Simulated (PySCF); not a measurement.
Simulated outer-valence photoelectron spectrum of `Brc1ncno1`. The calculation used EOM-IP-CCSD/aug-cc-pVDZ in PySCF, restricted Hartree–Fock reference, 14 core orbitals frozen, non-relativistic, gas phase, PBE0-D3(BJ)/def2-SVP geometry.

Each root has a Gaussian of 0.5 eV full width with its one-hole share as area; cross sections and vibrations are left out, and the highest printed point is 100.

ionisation energy (eV), intensity and a bar:
```
      9.9          0 
     10.0          1 
     10.1          3 #
     10.2          7 ##
     10.3         17 #####
     10.4         30 #########
     10.5         44 #############
     10.6         50 ###############
     10.7         47 ##############
     10.8         37 ###########
     10.9         27 ########
     11.0         26 ########
     11.1         33 ##########
     11.2         44 #############
     11.3         50 ###############
     11.4         47 ##############
     11.5         37 ###########
     11.6         26 ########
     11.7         23 #######
     11.8         31 #########
     11.9         45 ##############
     12.0         62 ###################
     12.1         74 ######################
     12.2         80 ########################
     12.3         80 ########################
     12.4         79 ########################
     12.5         80 ########################
     12.6         87 ##########################
     12.7         97 #############################
     12.8        100 ##############################
     12.9         89 ###########################
     13.0         67 ####################
     13.1         41 ############
     13.2         21 ######
     13.3          9 ###
     13.4          3 #
     13.5          1 
     13.6          0 
     13.7          0 
     13.8          0 
     13.9          0 
     14.0          0 
     14.1          0 
     14.2          0 
     14.3          0 
     14.4          0 
     14.5          1 
     14.6          4 #
     14.7          9 ###
     14.8         20 ######
     14.9         36 ###########
     15.0         51 ###############
     15.1         63 ###################
     15.2         69 #####################
     15.3         70 #####################
     15.4         66 ####################
     15.5         56 #################
     15.6         42 #############
     15.7         26 ########
     15.8         13 ####
     15.9          5 ##
     16.0          2 #
     16.1          0
```

Q: Where are the maxima, and how many lines lie under the curve?

A: 5 maxima, at 10.6, 11.3, 12.3, 12.8 and 15.3 eV, from 8 lines. At this width some lines have no maximum of their own.

Q: List the lines with their holes.

A: 
```csv
E (eV),leading hole (HF orbital),area,Koopmans (eV)
10.61,HOMO,0.95,11.03
11.32,HOMO-1,0.94,12.51
12.05,HOMO-3,0.95,13.65
12.35,HOMO-2,0.94,13.23
12.75,HOMO-5,0.93,14.83
12.88,HOMO-4,0.94,13.83
15.09,HOMO-6,0.95,16.50
15.45,HOMO-7,0.95,17.03
```

The widest gap, 2.21 eV, lies between 12.88 and 15.09 eV. Only orbitals with −ε under 21 eV, eight at most, were ionised, so the high end of the curve may lack lines.

Run time: the PySCF run behind this (7 atoms in its input) took 8.4 min of wall time on one thread of Arm Neoverse V2, with a peak memory of 2.9 GiB. The host was shared, so the time is rough.
